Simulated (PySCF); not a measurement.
Isomers of C2H11NSi2. The calculation used TDDFT CAM-B3LYP/def2-SVPD, vertical, gas phase, core orbitals frozen in the response (PySCF 2.14.0, density-fitted response routines). Geometries: GFN2-xTB; one conformer of each isolated species. Triplets are in the Tamm–Dancoff approximation.

A. `C[SiH]([SiH2]N)C`
B. `CN[SiH2][SiH2]C`
C. `C[Si@@H](N)C[SiH3]`
D. `N[SiH2]CC[SiH3]`

Lowest singlet levels (six at most, fewer where fewer were computed) with oscillator strengths:

1. 6.37 eV (f 0.017); 7.24 eV (f 0.006); 7.66 eV (f 0.017); 7.87 eV (f 0.017); 7.90 eV (f 0.017); 7.97 eV (f 0.001); T1 6.02 eV
2. 5.61 eV (f 0.003); 6.61 eV (f 0.015); 6.76 eV (f 0.004); 6.93 eV (f 0.007); 7.12 eV (f 0.030); 7.14 eV (f 0.040); T1 5.32 eV
3. 6.56 eV (f 0.019); 7.47 eV (f 0.017); 7.68 eV (f 0.035); 7.98 eV (f 0.020); 8.13 eV (f 0.002); 8.21 eV (f 0.159); T1 6.20 eV
4. 5.89 eV (f 0.007); 6.86 eV (f 0.021); 7.07 eV (f 0.060); 7.49 eV (f 0.014); 7.61 eV (f 0.030); 7.75 eV (f 0.102); T1 5.52 eV

**Question.** Which spectrum belongs to which structure?

**Answer.** 1 = D, 2 = B, 3 = C, 4 = A.
- A: S1 at 5.89 eV, HOMO→LUMO (90%); Löwdin shares by element: HOMO nitrogen 46%, silicon 27%, hydrogen 12% or more (atoms not listed hold the other 15%); LUMO silicon 37%, nitrogen 10%, carbon 9% or more (atoms not listed hold the other 44%); HOMO -8.59 and LUMO 0.68 eV.
- B: S1 at 5.61 eV, HOMO→LUMO (88%); Löwdin shares by element: HOMO nitrogen 56%, silicon 11% or more, carbon 11% or more, hydrogen 7% or more (atoms not listed hold the other 16%); LUMO silicon 38%, hydrogen 9% or more, carbon 9% or more (atoms not listed hold the other 44%); HOMO -8.09 and LUMO 0.87 eV.
- C: S1 at 6.56 eV, HOMO→LUMO (73%), HOMO→LUMO+2 (18%); Löwdin shares by element: HOMO nitrogen 57%, hydrogen 16% or more, silicon 14% or more; LUMO silicon 42%, hydrogen 17% or more (atoms not listed hold the other 41%); HOMO -8.73 and LUMO 1.10 eV.
- D: S1 at 6.37 eV, HOMO→LUMO (86%), HOMO→LUMO+1 (8%); Löwdin shares by element: HOMO nitrogen 58%, hydrogen 15% or more, silicon 14% or more; LUMO silicon 28% or more, hydrogen 22% or more, nitrogen 11% (atoms not listed hold the other 40%); HOMO -8.75 and LUMO 1.06 eV.

Timing: 4 timed runs behind this (TDDFT CAM-B3LYP/def2-SVPD; inputs of 16 atoms) took 35 to 72 s of wall time each, on one thread of Arm Neoverse V1 or Intel Xeon at 2.7 GHz. The hosts were shared with other jobs, which can slow a run.
